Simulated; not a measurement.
Candidate structures and what became of them. [GeH3(OH)2]−. Multiplicity 1 throughout.

Each start was first relaxed at a cheaper level, as named. Atoms are numbered as in the pre-relaxed start A:

```xyz
8

Ge    -0.0577     0.0000     0.1808
H     -0.5353     0.0000     1.6533
H     -1.0505     0.0000    -1.0349
H      1.4599     0.0000    -0.2191
O     -0.0910     1.9586     0.2807
H      0.1829     2.3080    -0.5707
O     -0.0910    -1.9586     0.2807
H      0.1829    -2.3080    -0.5707
```
Charge -1, spin multiplicity 1.

Calculation: frozen-core MP2/def2-TZVPD, restricted.

|  | start | first stationary point | final structure | point group | ΔE (kcal/mol) |
|---|---|---|---|---|---|
| A | trigonal bipyramidal; pre-relaxed with PBE0-D3(BJ)/def2-TZVPD | minimum | same bonds, trigonal bipyramidal, trans O/O | C2v | 0.0 |
| B | trigonal bipyramidal, second arrangement of the ligands; pre-relaxed with PBE0-D3(BJ)/def2-TZVPD | first-order saddle (Cs; trigonal bipyramidal, trans O/O; against the end: another conformation, H–Ge–O–H torsions 0/58/122/180° against 49/69/173°) | same bonds, trigonal bipyramidal, trans O/O; against A: another conformation or arrangement | C2 | 0.0 |
| C | pentagonal planar, second arrangement of the ligands; pre-relaxed with PBE0-D3(BJ)/def2-TZVPD | probably a shallow saddle point (Cs; distorted trigonal bipyramidal, trans H/O; against the end: another conformation or arrangement) | same bonds, distorted trigonal bipyramidal, trans H/O; against A: Ge–H 1.56/1.65 against 1.54/1.56 Å; Ge–O 1.88/1.92 against 1.97 Å; sorted bond angles differing by up to 89° | C1 | 3.8 |
| D | square pyramidal; pre-relaxed with PBE0-D3(BJ)/def2-TZVPD | minimum | same bonds, trigonal bipyramidal, trans H/O; against A: Ge–O 1.84/2.01 against 1.97 Å; Ge–H 1.56/1.58/1.61 against 1.54/1.56 Å; sorted bond angles differing by up to 90° | C1 | 2.7 |

A symmetric start tends to keep its symmetry and may stop on a saddle point; such points were followed down their imaginary modes. ΔE is the electronic energy of the final structure above the lowest one found. Bonds are judged by distance (1.2 times the sum of covalent radii, 1.32 for bridging hydrogen, 1.5 where pieces are held stiffly; atoms across a flat four-ring of two O, N, S or halogen bridges, and doubly bridged s-block atoms, are not joined). A few starts can't show that the lowest structure is among them.
